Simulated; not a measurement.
Starting geometry of a relaxation: Ge2H10Si2 (intended: SMILES [SiH3][SiH]([GeH3])[GeH3]), positions of Si1 and Ge3 exchanged.

```xyz
14

Si    -1.8817    -1.0606     0.1589
Si    -0.0309     0.2452     0.6194
Ge     0.0126     1.9779    -0.7858
Ge     1.8837    -1.0170     0.3293
H     -1.2085     2.7779    -0.6108
H      0.0809     1.4780    -2.1669
H      1.1940     2.8057    -0.5021
H     -0.0992     0.7315     2.0051
H     -3.1661    -0.2127     0.3421
H     -1.7958    -1.5653    -1.3039
H     -1.9093    -2.2712     1.1263
H      1.8518    -2.2276     1.2965
H      3.1263    -0.1398     0.6268
H      1.9420    -1.5219    -1.1349
```
Charge 0, spin multiplicity 1.

Where does a relaxation with PBE/def2-TZVP, restricted take it?

After 8 energy evaluations the energy has fallen by 10.8 kcal/mol and it is the intended molecule with like atoms exchanged. The end point (Cs): minimum.

Final geometry:
Bonds (Å): Si1–Si2 2.348, Si1–H9 1.497, Si1–H10 1.497, Si1–H11 1.497, Si2–Ge3 2.396, Si2–Ge4 2.396, Si2–H8 1.502, Ge3–H5 1.549, Ge3–H6 1.548, Ge3–H7 1.549, Ge4–H12 1.549, Ge4–H13 1.549, Ge4–H14 1.548; angles (°): Si2–Si1–H9 110.8, Si2–Si1–H10 109.7, Si2–Si1–H11 110.8, H9–Si1–H10 108.5, H9–Si1–H11 108.6, H10–Si1–H11 108.5, Si1–Si2–Ge3 110.7, Si1–Si2–Ge4 110.7, Si1–Si2–H8 108.8, Ge3–Si2–Ge4 110.3, Ge3–Si2–H8 108.2, Ge4–Si2–H8 108.2, Si2–Ge3–H5 111.0, Si2–Ge3–H6 110.2, Si2–Ge3–H7 110.8, H5–Ge3–H6 108.2, H5–Ge3–H7 108.3, H6–Ge3–H7 108.2, Si2–Ge4–H12 110.9, Si2–Ge4–H13 110.8, Si2–Ge4–H14 110.2, H12–Ge4–H13 108.3, H12–Ge4–H14 108.2, H13–Ge4–H14 108.2.

Another start of this set ends 5.32 kcal/mol lower at this level ([SiH3][GeH]([SiH3])[GeH3]; Cs). Bonds are judged by distance (1.2 times the sum of covalent radii, 1.32 for bridging hydrogen, 1.5 where pieces are held stiffly; atoms across a flat four-ring of two O, N, S or halogen bridges, and doubly bridged s-block atoms, are not joined).
